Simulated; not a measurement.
`C[S][Zn][S]C` + H₂ → `C[S][ZnH]` + CH₃SH at 700 K and 1 bar (hydrogenolysis of a Zn–S bond).

Computed with an electronic-structure code on PBE0-D4/def2-TZVP structures; ΔE is electronic, products minus reactants. CCSD(T)/CBS is the MP2 limit (def2-TZVPP, def2-QZVPP) plus CCSD(T) − MP2 in def2-TZVPP, frozen cores. This one scheme is used for every species. Scalar relativity is left out up to krypton. Each species was taken in one conformer, which may not be the lowest.

| species | CCSD(T)/CBS energy (Eh) | H − E (kJ/mol) | S (J/(mol·K)) |
| --- | --- | --- | --- |
| `C[S][Zn][S]C` | -2653.70584 | 290.5 | 528.2 |
| H₂ | -1.17544 | 46.8 | 155.3 |
| `C[S][ZnH]` | -2216.62619 | 172.5 | 392.0 |
| CH₃SH | -438.22835 | 160.2 | 309.0 |

H − E and S are ideal-gas, rigid-rotor, harmonic terms from PBE0-D4/def2-TZVP, for one conformer and one mirror image of each species. The MP2-based limit puts H₂ 0.8 mEh under its directly extrapolated value; such offsets cancel only in part. 1 Eh = 2625.50 kJ/mol, R = 8.31446 J/(mol·K).

Task: By hand: ΔE, ΔH, ΔS and ΔG.

Result: ΔE = (-2216.62619) + (-438.22835) − (-2653.70584) − (-1.17544) = 0.02674 Eh = 70.2 kJ/mol. Δ(H − E) = 172.5 + 160.2 − 290.5 − 46.8 = -4.6, so ΔH = 65.6 kJ/mol. ΔS = 392.0 + 309.0 − 528.2 − 155.3 = 17.5 J/(mol·K). ΔG = 65.6 − 700 × (17.5)/1000 = 53.3 kJ/mol.

Task: By hand: the equilibrium constant, and the temperature at which ΔG would vanish if ΔH and ΔS stayed fixed.

Result: log₁₀ K = −ΔG/(RT ln 10) = -4.0. ΔG = 0 at ΔH/ΔS = 3749 K, far beyond where these terms or the molecules hold.

ΔH outweighs TΔS. A doubt of 5 kJ/mol in ΔE shifts log₁₀ K by 0.4 here. Other conformers and mirror images would add mixing entropy, several J/(mol·K) or more a flexible species. Modes under 60 cm⁻¹, often nearly free rotors, make the harmonic entropy too high. These are equilibria of isolated gas molecules and say nothing of rates. Largest T1 diagnostic: 0.014 (customary marks: 0.02 for closed shells, 0.045 for open ones).

Wall times of runs on species here (2 to 11 atoms): CCSD(T)/def2-TZVPP single point (2 runs), 0.1 to 1.4 s each on 2 to 4 threads; PBE0-D4/def2-TZVPP single point (4 runs), 0.05 to 8.5 s each on 2 to 4 threads, plus one NVIDIA H100 GPU for one of the runs; CCSD(T)/def2-QZVPP single point (2 runs), 0.15 to 14 s each on 2 to 4 threads; PBE0-D4/def2-TZVP vibrational analysis (4 runs), 0.15 to 90 s each on 2 to 4 threads, plus one NVIDIA H100 GPU for one of the runs. They ran on various AMD EPYC, Arm Neoverse and Intel Xeon processors (where recorded). Some hosts and some GPUs were shared, and the program was a development build.
